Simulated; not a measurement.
The numbers below are computed, except where a source is named.
Species: K15+. Configuration: [He] 2s2. Code: a radial shooting solver on a logarithmic mesh with Libxc functionals. Model: scalar-relativistic Kohn-Sham, LDA (Slater exchange, Perdew-Wang correlation), spin-unpolarised, spherical densities, finite nucleus; Fermi nuclear charge, rms radius 3.4349 fm.

Local quantities along the radius. ELF = 1/(1 + alpha^2) is the electron localisation function; alpha = (tau - tau_W)/tau_unif compares the Pauli kinetic energy density with that of the uniform gas. tau is taken from the large components.

r (bohr)    ELF       alpha
0.003883  1.000  0.00001148
0.004705  1.000  0.00001605
0.005747  1.000  0.00002325
0.006963  1.000  0.00003387
0.008437  1.000  0.00005041
0.01022   1.000  0.00007673
0.01239   1.000   0.0001197
0.01501   1.000   0.0001918
0.01819   1.000   0.0003168
0.02204   1.000   0.0005425
0.02691   1.000   0.0009929
0.03261   1.000    0.001867
0.03951   1.000    0.003728
0.04788   1.000    0.008011
0.05801   1.000     0.01883
0.07029   0.998     0.04941
0.08517   0.979      0.1475
0.1032    0.799      0.5018
0.126     0.223       1.868
0.1527    0.046       4.578
0.1851    0.059       3.983
0.2242    0.386       1.261
0.2717    0.930      0.2751
0.3292    0.997     0.05742
0.3989    1.000     0.01210
0.4833    1.000    0.002504
0.5903    1.000   0.0004530
0.7153    1.000  0.00007831
0.8667    1.000  0.00001152
1.05      1.000   1.366e-06

On this mesh the ELF has minima near r = 0.17 bohr, which separate the shells.

Cost: the calculation behind this took 0.04 s of wall time on one thread of Arm Neoverse N1. The host was shared with other jobs, which can slow a run.
